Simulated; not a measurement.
Polarisabilities and homonuclear dispersion coefficients (atomic units). Code: a radial shooting solver on a logarithmic mesh with Libxc functionals. Model: non-relativistic Kohn-Sham, LDA (Slater exchange, Perdew-Wang correlation), spin-unpolarised, spherical densities, point nucleus. Response by self-consistent Sternheimer equations with the Hartree and adiabatic LDA kernel. "Uncoupled" leaves out the induced potential. Quadrupole and octupole values are given only where no p, d or f shell is open. The Sternheimer factor gamma scales a distant field gradient at the nucleus by 1 - gamma.

| species | configuration | alpha1 (bohr^3) | alpha1, uncoupled | alpha2 (bohr^5) | alpha3 (bohr^7) | C6 | C8 | Sternheimer gamma | recommended alpha1 |
|---|---|---|---|---|---|---|---|---|---|
| Ar | [Ar] | 12.00 | 17.97 | 61.57 | 692.1 | 70.49 | 1906 | -32.9 | 11.083 +/- 0.007 |
| K+ | [Ar] | 5.744 | 8.887 | 18.27 | 123.3 | 24.69 | 434.9 | -20.1 | - |
| Ca2+ | [Ar] | 3.351 | 5.273 | 7.539 | 35.58 | 11.12 | 143.0 | -14.4 | - |
| Sc3+ | [Ar] | 2.171 | 3.449 | 3.684 | 13.09 | 5.756 | 57.26 | -11.2 | - |
| Ti4+ | [Ar] | 1.503 | 2.402 | 2.003 | 5.611 | 3.267 | 26.06 | -9.10 | - |
| V5+ | [Ar] | 1.091 | 1.749 | 1.174 | 2.674 | 1.982 | 12.99 | -7.66 | - |
| Cr6+ | [Ar] | 0.8197 | 1.318 | 0.7277 | 1.380 | 1.264 | 6.949 | -6.60 | - |
| Mn7+ | [Ar] | 0.6333 | 1.019 | 0.4716 | 0.7580 | 0.8398 | 3.928 | -5.79 | - |
| Fe8+ | [Ar] | 0.5003 | 0.8057 | 0.3168 | 0.4379 | 0.5764 | 2.323 | -5.16 | - |

Recommended values: Schwerdtfeger and Nagle, table of static dipole polarisabilities (2023 update), measured or computed.

Time and hardware: 9 timed runs behind this needed 0.28 to 0.3 s of wall time each (median 0.28 s), on one thread (processor not recorded).
